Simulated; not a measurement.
Results at the PBE0-D4/def2-TZVP geometry: size of the dipole moment (PBE/def2-TZVPP) 3.20 D; HOMO energy (PBE/def2-TZVPP) -5.29 eV; HOMO energy (B3LYP/def2-TZVPP) -6.30 eV.

Each molecule was computed in one conformer, which needn't be the lowest.

(1) Which molecule gave them?
A. `OC(O)(O)O[SiH3]`
B. `CC(C)(F)C=S`
C. `N[SiH]1C=C1S`
D. `C[B](N)[GaH2]`

Results:

(1) B. The others give `N[SiH]1C=C1S`: 2.12, -5.55, -6.48; `C[B](N)[GaH2]`: 2.62, -5.72, -6.67; `OC(O)(O)O[SiH3]`: 1.00, -6.96, -8.49.

B3LYP here is the variant with VWN-RPA as its local correlation; programs differ in this.

Wall time of a run on species here: PBE0-D4/def2-TZVP vibrational analysis, 5.3 min. It ran on 2 threads of Intel Xeon Platinum 8259CL. Shared host; development build.
